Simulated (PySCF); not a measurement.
A spin–spin coupling run with PySCF (density fitting, non-relativistic, gas phase) on `InChI=1S/C5H11NO/c1-6-2-4-7-5-3-6/h2-5H2,1H3`:

```
$ OMP_NUM_THREADS=1 python probes_run.py task.json out

{"job": {"kind": "j", "xc": "B3LYP", "basis": "6-31G*"}, "charge": 0, "multiplicity": 1}
C      1.733964     0.704441     1.011397
N      0.454005     0.200215     0.594750
C      0.549504    -1.052255    -0.121861
C     -0.837382    -1.560676    -0.470909
O     -1.558263    -0.613116    -1.212050
C     -1.675356     0.594250    -0.508180
C     -0.313428     1.166439    -0.159595
H      2.404823     0.958737     0.158796
H      2.251059    -0.043898     1.632235
H      1.603571     1.614033     1.618330
H      1.066651    -1.794660     0.508440
H      1.141831    -0.944455    -1.061329
H     -1.377430    -1.807144     0.466395
H     -0.771737    -2.472004    -1.083357
H     -2.234826     1.291711    -1.148848
H     -2.251963     0.439480     0.426919
H     -0.441111     2.081165     0.442786
H      0.207282     1.460093    -1.101714
```

Hardware: 1 thread of an Intel Xeon Platinum 8488C, shared host. The job also computes field gradients.

Question: How large is the calculation?

Answer: 56 electrons, 120 basis functions and 762 auxiliary functions.

Question: How long does it take, and how much memory does it need?

Answer: 17 s of wall time, with 13 SCF cycles; peak memory 0.77 GiB. Times on a shared host scatter by some tens of per cent.

Question: And these other runs on the same molecule and hardware: spin–spin coupling at B3LYP/6-31G-J; spin–spin coupling at B3LYP/def2-TZVP; spin–spin coupling at B3LYP/pcJ-0?

Answer: B3LYP/6-31G-J: 128 functions, 21 s; B3LYP/def2-TZVP: 283 functions, 66 s; B3LYP/pcJ-0: 124 functions, 19 s.
